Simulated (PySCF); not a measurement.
Order these species by their calculated properties.

Each SMILES stands for a single optimised conformer of the isolated species, non-relativistic unless stated; the electronic structure was computed with PySCF and density fitting.

The conformers computed, where there is a choice (atom-mapped SMILES and torsion angles):
- `[CH3:1][O:2][SiH2:3][C:4](=[O:5])[OH:6]`: C1–O2–Si3–C4 49°, O2–Si3–C4–O5 -32°, H–O6–C4–Si3 180°
- `[CH:1]#[C:2][CH2:3][Si@@H:4]1[CH:5]=[C:6]([C:7]#[N:8])[CH2:9]1`: C2–C3–Si4–C5 168°
- `[CH3:1][S:2][CH:3]1[CH2:4][CH2:5][CH2:6]1`: C1–S2–C3–C4 177°
- `[CH3:1][CH2:2][P@@+:3]1([CH3:4])[CH:5]=[C:6]1[CH3:7]`: C1–C2–P3–C4 -176°
- `[CH2:1]=[CH:2][C@@H:3]1[PH:4][C@H:5]1[CH:6]=[CH2:7]`: C1–C2–C3–P4 -135°, P4–C5–C6–C7 -128°
- `[O:1]=[C:2]([F:3])[C:4]([F:5])=[C:6]([F:7])[F:8]`: O1–C2–C4–F5 0°
- `[CH3:1][S:2][CH2:3][CH:4]1[CH2:5][CH2:6]1`: C1–S2–C3–C4 -67°, S2–C3–C4–C5 168°
- `[CH:1]#[C:2][P:3]([CH3:4])[CH:5]1[CH2:6][CH2:7]1`: C2–P3–C5–C6 -98°

**Question.** Rank by HOMO–LUMO gap, lowest first (PBE0/def2-SVPD at GFN2-xTB geometries).
A. `CO[SiH2]C(=O)O`
B. `C1(C#N)C[Si@@H](C=1)CC#C`
C. `CSC1CCC1`
D. `C#CC1=NC1`

**Answer.** D (5.75 eV), B (5.94 eV), C (6.69 eV), A (6.94 eV).

**Question.** Rank by smallest rotational constant, highest first (GFN2-xTB).
A. `CO[SiH2]C(=O)O`
B. `O=C(F)C(F)=C(F)F`
C. `CSC1CCC1`
D. `CC1=C(C)PC=C1`
E. `C(#C)C1=NC1`
F. `C1CCCCS1`
G. `P1[C@@H](C=C)[C@@H]1C=C`
H. `CC[P@@+]1(C)C=C1C`

**Answer.** E (3.039 GHz), F (1.946 GHz), C (1.548 GHz), A (1.468 GHz), D (1.350 GHz), H (1.283 GHz), B (1.119 GHz), G (1.053 GHz).

**Question.** Give the two extremes of that set in cm⁻¹.

**Answer.** `C=C[C@@H]1P[C@H]1C=C`: 0.0351 cm⁻¹; `C#CC1=NC1`: 0.1014 cm⁻¹.

**Question.** Rank by lowest singlet excitation, lowest first (TDDFT PBE0/def2-SVPD at GFN2-xTB geometries).
A. `CO[SiH2]C(=O)O`
B. `C#CC[Si@@H]1C=C(C#N)C1`
C. `CSCC1CC1`
D. `C#CC1=NC1`

**Answer.** D (3.94 eV), A (4.96 eV), B (5.15 eV), C (5.39 eV).

**Question.** Rank by dipole moment, lowest first (PBE0/def2-SVPD at GFN2-xTB geometries).
A. `CSCC1CC1`
B. `C#CP(C)C1CC1`
C. `C#CC1CN=1`
D. `C#CC[Si@@H]1C=C(C#N)C1`
E. `CO[SiH2]C(=O)O`

**Answer.** E (0.62 D), B (1.38 D), A (1.83 D), C (2.58 D), D (4.01 D).

**Question.** Give the two extremes of that set in atomic units.

**Answer.** `CO[SiH2]C(=O)O`: 0.25 au; `C#CC[Si@@H]1C=C(C#N)C1`: 1.58 au.

**Question.** Rank by static isotropic polarisability, highest first (PBE0/def2-SVPD at GFN2-xTB geometries).
A. `C#CC[Si@@H]1C=C(C#N)C1`
B. `C#CC1=NC1`
C. `CO[SiH2]C(=O)O`
D. `CSCC1CC1`
E. `C#CP(C)C1CC1`

**Answer.** A (110.1 au), E (94.1 au), D (79.6 au), C (61.8 au), B (52.5 au).

**Question.** Rank by electronic spatial extent ⟨r²⟩ about the centre of nuclear charge, lowest first (PBE0/def2-SVPD at GFN2-xTB geometries).
A. `CSC1CCC1`
B. `C1(CC1)P(C)C#C`
C. `C#CC1=NC1`
D. `CO[SiH2]C(=O)O`

**Answer.** C (401 bohr²), D (803 bohr²), A (835 bohr²), B (1018 bohr²).

Cost: 11 timed runs behind this (inputs of 8 to 19 atoms) took 5.3 s to 2.1 min of wall time each (median 37 s), on one thread of various Arm Neoverse and Intel Xeon processors (where recorded). Some hosts were shared with other jobs.
